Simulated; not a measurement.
A set of 12 reactions (redistribution), with CCSD(T)/CBS values in kJ/mol:

```json
{"reaction": "`CO[SiH](F)O[SiH3]` + `[SiH3]C[SiH2][SeH]` → `F[SiH]([SeH])O[SiH3]` + `CO[SiH2]C[SiH3]`", "ΔE": "28.8"}
{"reaction": "`O[SiH2]B(F)Cl` + `C[B-]1(Cl)OC(C(F)(F)F)=CC(C(F)(F)F)=[O+]1` → `F[B-]1(Cl)OC(C(F)(F)F)=CC(C(F)(F)F)=[O+]1` + `CB(Cl)[SiH2]O`", "ΔE": "10.1"}
{"reaction": "`B[CH2][SnH3]` + `C=C[SiH](F)F` → `B[SiH](F)C=C` + `F[CH2][SnH3]`", "ΔE": "339.3"}
{"reaction": "`C=C[SiH](O)Cl` + `[OH][Al]([F])[SeH]` → `C=C[SiH](O)O` + `[F][Al]([Cl])[SeH]`", "ΔE": "-28.2"}
{"reaction": "`[CH3][Ga]([NH2])[Cl]` + `[SiH3][GaH][SH]` → `[CH3][Ga]([NH2])[SH]` + `[SiH3][GaH][Cl]`", "ΔE": "13.2"}
{"reaction": "`[NH2][Ti]([OH])([Cl])[Cl]` + `C[S][Cd][S]C` → `C[S][Ti]([OH])([Cl])[Cl]` + `C[S][Cd][NH2]`", "ΔE": "63.9"}
{"reaction": "`C[N]([GeH3])[SiH2]O` + `[OH][InH2]` → `O[SiH2]O` + `C[N]([GeH3])[InH2]`", "ΔE": "-29.7"}
{"reaction": "`C[CH](C)[Ga]([Cl])[O][SiH3]` + `N[Si]N` → `[NH2][Ga]([Cl])[O][SiH3]` + `CC(C)[Si]N`", "ΔE": "65.3"}
{"reaction": "`[OH][Ti]([OH])([SeH])[SeH]` + `O[SiH]1[NH][AlH]1` → `[SeH][SiH]1[NH][AlH]1` + `[OH][Ti]([OH])([OH])[SeH]`", "ΔE": "14.7"}
{"reaction": "`C[O][Hf]([NH2])([OH])[OH]` + `COB(F)Br` → `[NH2][Hf]([OH])([OH])[F]` + `COB(Br)OC`", "ΔE": "-43.7"}
{"reaction": "`C[Si](N)(O)[SiH3]` + `CO[CH2][AlH][SiH3]` → `CO[Si](C)(N)O` + `[SiH3][CH2][AlH][SiH3]`", "ΔE": "-240.9"}
{"reaction": "`[OH][Al]([SiH3])[Cl]` + `FC1C[SiH2]1` → `[F][Al]([SiH3])[Cl]` + `OC1C[SiH2]1`", "ΔE": "-49.5"}
```

Program: an electronic-structure code. Geometries: PBE0-D4/def2-TZVP. ΔE: electronic, gas phase. CCSD(T)/CBS adds triple-zeta CCSD(T) − MP2 to the extrapolated MP2 energy (def2 sets, frozen cores). This one scheme is used for every species. Functionals use def2-TZVPP. def2 core potentials past Kr. For Br, Cd, Ga, Ge, Hf, In, Se, Sn, Ti outer-core shells are correlated without core-valence functions, which leaves a few kJ/mol of doubt a bond. Scalar relativity is left out up to krypton. One conformer a species, not always the lowest.

Give the mean, mean absolute and largest difference (level minus CCSD(T)/CBS, kJ/mol) for: PBE-D4, PBE0-D4, ωB97X-V, ωB97M-V, B2PLYP, PBE, r2SCAN, MP2/def2-TZVPP, CCSD/def2-TZVPP, CCSD(T)/def2-TZVPP, MP2/def2-QZVPP, HF/CBS(def2), MP2/CBS(def2), CCSD/CBS(def2). (An estimate is asked.)

The program gave:
| level | mean | mean absolute | largest |
| --- | --- | --- | --- |
| PBE-D4 | 0.8 | 9.2 | 36.3 |
| PBE0-D4 | 0.4 | 5.9 | 20.0 |
| ωB97X-V | -0.7 | 6.3 | -21.1 |
| ωB97M-V | 0.1 | 3.6 | -8.2 |
| B2PLYP | 0.0 | 2.8 | -7.3 |
| PBE | 0.5 | 9.3 | 35.7 |
| r2SCAN | 0.0 | 3.9 | -9.3 |
| MP2/def2-TZVPP | -0.1 | 5.6 | 16.0 |
| CCSD/def2-TZVPP | -0.8 | 3.2 | 7.7 |
| CCSD(T)/def2-TZVPP | -0.6 | 2.0 | -5.0 |
| MP2/def2-QZVPP | 0.3 | 5.6 | 19.4 |
| HF/CBS(def2) | -1.3 | 9.2 | 37.2 |
| MP2/CBS(def2) | 0.6 | 5.6 | 20.3 |
| CCSD/CBS(def2) | -0.2 | 2.5 | 12.2 |

The largest T1 diagnostic in the set is 0.025, for `C[S][Ti]([OH])([Cl])[Cl]` (customary mark 0.02).

CCSD(T)/CBS is a level of theory with its own doubt, and the functionals carry their triple-zeta basis error, so these figures describe this set and don't rank the functionals.

Wall-clock times of runs on species here (5 to 20 atoms): PBE-D4/def2-TZVPP single point (48 runs), 0.95 to 9.5 s each on 2 to 11 threads, plus one NVIDIA H100 GPU for 14 of the runs; wB97X-V/def2-TZVPP single point (48 runs), 2.5 to 19 s each on 2 to 11 threads, plus one NVIDIA H100 GPU for 14 of the runs; wB97M-V/def2-TZVPP single point (48 runs), 3.4 to 28 s each on 2 to 11 threads, plus one NVIDIA H100 GPU for 14 of the runs; MP2/def2-QZVPP single point (44 runs), 2.7 to 42 s each on 2 to 11 threads, plus one NVIDIA H100 GPU for 17 of the runs; PBE0-D4/def2-TZVP relaxation (48 runs), 6 s to 3.2 min each on 2 to 11 threads, plus one NVIDIA H100 GPU for 17 of the runs; PBE0-D4/def2-TZVP vibrational analysis (32 runs), 24 s to 3.5 min each on 2 to 4 threads, plus one NVIDIA H100 GPU for 5 of the runs. They ran on various AMD EPYC, Arm Neoverse and Intel Xeon processors (where recorded). Some hosts and some GPUs were shared, and the program was a development build.
